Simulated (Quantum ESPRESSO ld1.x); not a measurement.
Values are calculated unless marked as measured or tabulated.
Question: All-electron atom: the protactinium ion Pa+ in [Rn] 5f2 7s2. Code: ld1.x of Quantum ESPRESSO 7.5. Model: non-relativistic Kohn-Sham, revPBE, spin-unpolarised, spherical densities, point nucleus; relativity is left out, which matters for an element this heavy. Some entries of the table are withheld. Estimate them.

orbital,occ.,eigenvalue (eV),<r^2> (bohr^2)
1s,2,-98202.4,0.0003689
2s,2,(1),0.005671
2p,6,-16432.4,0.004165
3s,2,-4267.36,(2)
3p,6,(3),0.03126
3d,10,(4),0.02368
4s,2,-1072.27,0.1547
4p,6,-946.988,0.1556
4d,10,-713.750,0.1551
4f,14,-391.385,0.1481
5s,2,(5),0.6631
5p,6,-190.566,0.7270
5d,10,-107.422,0.9211
6s,2,-42.5448,3.263
6p,6,-29.1596,4.106
5f,2,-16.1949,2.212
7s,2,-8.6474,19.69

Answer: 
(1) 2s eigenvalue (eV): -16992.5
(2) 3s <r^2> (bohr^2): 0.03424
(3) 3p eigenvalue (eV): -3994.44
(4) 3d eigenvalue (eV): -3484.98
(5) 5s eigenvalue (eV): -238.424

The calculation behind this took 0.64 s of wall time on one thread (processor not recorded).
